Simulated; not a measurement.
`OC#C[CH2][GaH2]` + NH₃ → `NC#CO` + `[CH3][GaH2]`  (substitution at a C–C bond)

Isolated molecules relaxed with PBE0-D4/def2-TZVP; ΔE leaves out vibrations. CBS: MP2 limit from def2 TZ/QZ plus the TZ coupled-cluster correction, frozen cores. This one scheme is used for every species. DFT in def2-TZVPP. For Ga outer-core shells are correlated without core-valence functions, which leaves a few kJ/mol of doubt a bond. Scalar relativity is left out up to krypton. One conformer a species, not always the lowest.

CCSD(T)/CBS gives +49.6 kJ/mol.

(1) Another level gave +38.9 kJ/mol. Which?
A. RPA@PBE/def2-TZVPP
B. MP2/def2-TZVPP
C. BLYP/def2-TZVPP
D. BLYP-D4/def2-TZVPP

Largest T1 diagnostic among the species: 0.013.

Results:

(1) D. BLYP-D4 38.9, BLYP 33.7, MP2/def2-TZVPP 51.5, RPA@PBE/def2-TZVPP 46.0 kJ/mol.

The D4 term adds +4.4 kJ/mol with B3LYP and +2.6 kJ/mol with PBE0; it sums over pairs of atoms, weighted by their polarisabilities, and B3LYP, whose exchange is more repulsive, gets the larger term. In def2-TZVPP, CCSD(T) changes the Hartree–Fock value by +9.4 kJ/mol (the triples alone add +1.5 kJ/mol) and MP2 changes it by +13.5 kJ/mol.

CCSD(T)/CBS has its own doubt, a few kJ/mol and more with outer-core shells, so smaller differences from it don't rank the levels.

B3LYP here is the variant with VWN-RPA as its local correlation; programs differ in this.

Wall times of runs on species here (4 to 10 atoms): BLYP-D4/def2-TZVPP single point (4 runs), 0.46 to 1.2 s each; PBE0-D4/def2-TZVP vibrational analysis (4 runs), 7.5 to 64 s each. They ran on 2 to 4 threads of various AMD EPYC and Intel Xeon processors (where recorded). Some hosts were shared with other jobs. The program was a development build.
